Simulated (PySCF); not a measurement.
# How methods differ on the ionisation energy of Cm⁸³⁺

Cm⁸³⁺ [Ne] 3s2 3p1 (2P) → Cm⁸⁴⁺ [Ne] 3s2 (1S), as a difference of total energies. All numbers are calculated (PySCF 2.14, the spin-free X2C one-electron Hamiltonian (Gaussian nucleus), in an even-tempered Gaussian basis (16 s from 30 bohr⁻², ratio 2.5; 13 p from 39 bohr⁻², ratio 2.5; 4 d from 150 bohr⁻², ratio 2.7; 4 f from 220 bohr⁻², ratio 2.7)). Correlated levels: outer shells: 1s2 frozen; virtual orbitals above 40 to 60 times the deepest correlated orbital energy dropped. The calculations carry no spin-orbit coupling.

| method | ionisation energy (eV) |
| --- | --- |
| UHF | 12015.8 |
| LDA | 12016.5 |
| PBE | 12019.7 |
| PBE0 | 12019.1 |
| r2SCAN | 12019.2 |
| PBEsol | 12017.7 |
| r2SCANh | 12019.0 |
| MP2 (outer shells) | 12016.7 |
| SCS-MP2 (outer shells) | 12016.6 |

A first-order spin-orbit estimate (lowest level to lowest level, LS coupling) adds 762.5 eV.

Breit and QED terms and the two-electron picture change are absent.

First order in ζ underestimates the shift of j = l − 1/2 levels at high Z.

For comparison: 12950 ± 190 eV (theoretical estimate listed by NIST; NIST Atomic Spectra Database, ionization energies).
